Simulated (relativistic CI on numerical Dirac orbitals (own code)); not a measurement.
Inner-shell lines of Db⁹⁶⁺

Method of calculation: Dirac-Coulomb-Breit CI, KLI orbitals optimised for each configuration, model QED, valence Slater integrals scaled by 0.9 (own radial code, finite nucleus).

Configuration list: 1s²2s²2p⁵, 1s2s²2p⁶, 1s2s²2p⁵3p, 1s²2s2p⁶, 1s2s2p⁶3p. Levels of other configurations are missing.

The table holds the strongest lines. The upper levels have an inner-shell vacancy. Auger decay, open to those above the ionisation limit, is not computed, and radiative decays to configurations outside the model are missing too. Absolute energies can be off by a few tenths of a per cent, and at this charge the scaling can make term splittings too narrow, so close lines can change order. LS names give the leading component, which can be well under half, for lower levels too. Brackets number the levels in order of energy.

```tsv
λ (Å)	Upper	Lower	A (s⁻¹)	gA (s⁻¹)
0.0950467	1s2s²2p⁶ ²S1/2 [4]	1s²2s²2p⁵ ²P°1/2 [2]	7.63e+16	1.53e+17
0.0897363	1s2s²2p⁶ ²S1/2 [4]	1s²2s²2p⁵ ²P°3/2 [1]	1.14e+17	2.28e+17
0.0799517	1s2s²2p⁵3p ²D5/2 [5]	1s²2s²2p⁵ ²P°3/2 [1]	9.67e+15	5.80e+16
0.0799463	1s2s2p⁶3p ⁴P°3/2 [19]	1s²2s2p⁶ ²S1/2 [3]	9.49e+15	3.80e+16
0.0799397	1s2s²2p⁵3p ⁴P3/2 [6]	1s²2s²2p⁵ ²P°3/2 [1]	6.98e+15	2.79e+16
0.0799174	1s2s²2p⁵3p ²P1/2 [7]	1s²2s²2p⁵ ²P°3/2 [1]	9.88e+15	1.98e+16
0.0798153	1s2s²2p⁵3p ⁴D3/2 [16]	1s²2s²2p⁵ ²P°1/2 [2]	9.73e+15	3.89e+16
0.0797616	1s2s2p⁶3p ²P°1/2 [21]	1s²2s2p⁶ ²S1/2 [3]	6.97e+15	1.39e+16
0.0796911	1s2s²2p⁵3p ⁴D1/2 [18]	1s²2s²2p⁵ ²P°1/2 [2]	8.64e+15	1.73e+16
0.0787909	1s2s²2p⁵3p ²P3/2 [10]	1s²2s²2p⁵ ²P°3/2 [1]	1.11e+16	4.42e+16
0.0787861	1s2s²2p⁵3p ⁴P5/2 [11]	1s²2s²2p⁵ ²P°3/2 [1]	8.17e+15	4.90e+16
0.0787792	1s2s2p⁶3p ²P°3/2 [27]	1s²2s2p⁶ ²S1/2 [3]	1.30e+16	5.21e+16
0.0787748	1s2s²2p⁵3p ²P1/2 [12]	1s²2s²2p⁵ ²P°3/2 [1]	1.76e+16	3.51e+16
0.0787734	1s2s2p⁶3p ²P°1/2 [28]	1s²2s2p⁶ ²S1/2 [3]	2.12e+16	4.24e+16
0.0787608	1s2s²2p⁵3p ²D5/2 [13]	1s²2s²2p⁵ ²P°3/2 [1]	1.29e+16	7.76e+16
0.0787547	1s2s²2p⁵3p ²P3/2 [14]	1s²2s²2p⁵ ²P°3/2 [1]	1.02e+16	4.07e+16
0.0786486	1s2s²2p⁵3p ²D3/2 [23]	1s²2s²2p⁵ ²P°1/2 [2]	1.24e+16	4.95e+16
0.0786443	1s2s²2p⁵3p ²P1/2 [24]	1s²2s²2p⁵ ²P°1/2 [2]	2.13e+16	4.25e+16
0.0786106	1s2s2p⁶3p ²P°3/2 [29]	1s²2s2p⁶ ²S1/2 [3]	8.19e+15	3.28e+16
0.0785501	1s2s²2p⁵3p ²D3/2 [25]	1s²2s²2p⁵ ²P°1/2 [2]	8.86e+15	3.54e+16
```

Timing: the run behind this took 0.21 s of wall time on one thread (processor not recorded).
